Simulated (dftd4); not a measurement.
C₆H₁₄BO₂, charge +1, singlet, at a GFN2-xTB geometry (a state made from the parent by changing its charge); dftd4 with D4 for r2scan.

Input for dftd4:
```
$ dftd4 mol.xyz --func r2scan --charge 1 --json dftd4.json --noedisp

# file mol.xyz
23

C      2.96317956     1.18476801     0.62094433
C      2.58051972     0.14879604    -0.42069068
C      3.12348349    -1.23577095    -0.11563124
O      1.13701180     0.07292265    -0.49535854
B     -0.00067885    -0.11858499    -0.06626367
O     -1.13873377    -0.37372545     0.32727405
C     -2.58114361    -0.25777885     0.35979258
C     -2.94966756     1.17557007     0.69798031
C     -3.13467295    -0.71885513    -0.97658708
H      4.04299618     1.30141968     0.62563662
H      2.64416335     0.87004232     1.61190495
H      2.51665836     2.14926755     0.39275740
H      2.88638168     0.47338748    -1.42173933
H      2.78595596    -1.95695273    -0.85557903
H      4.20888899    -1.20479628    -0.13904308
H      2.80656929    -1.56437349     0.87144688
H     -2.88903868    -0.93752440     1.16238597
H     -4.02838961     1.25012099     0.80012942
H     -2.62858199     1.85177994    -0.09098790
H     -2.49586615     1.48280959     1.63679764
H     -2.81582930    -0.05320582    -1.77532808
H     -2.80706180    -1.72991203    -1.20459058
H     -4.21986813    -0.71309059    -0.93264588
```

Output, abridged:

```
                    ____  _____ _____     ____  _  _
      -------------|  _ \|  ___|_   _|---|  _ \| || |------------
     |             | | | | |_    | | ___ | | | | || |_           |
     |             | |_| |  _|   | ||___|| |_| |__   _|          |
     |             |____/|_|     |_|     |____/   |_|            |
     |             ===================================           |
     |            E. Caldeweyher, S. Ehlert & S. Grimme          |
     |          Mulliken Center for Theoretical Chemistry        |
     |                    University of Bonn                     |
      -----------------------------------------------------------

Rational (Becke-Johnson) damping: r2scan-D4-ATM
---------------------
  s6         1.0000
  s8         0.6019
  s9         1.0000
  a1         0.5156
  a2         5.7734
 alp        16.0000
--------------------

Dispersion energy:      -4.4205298400772E-03 Eh

[Info] JSON dump of results written to 'dftd4.json'
```
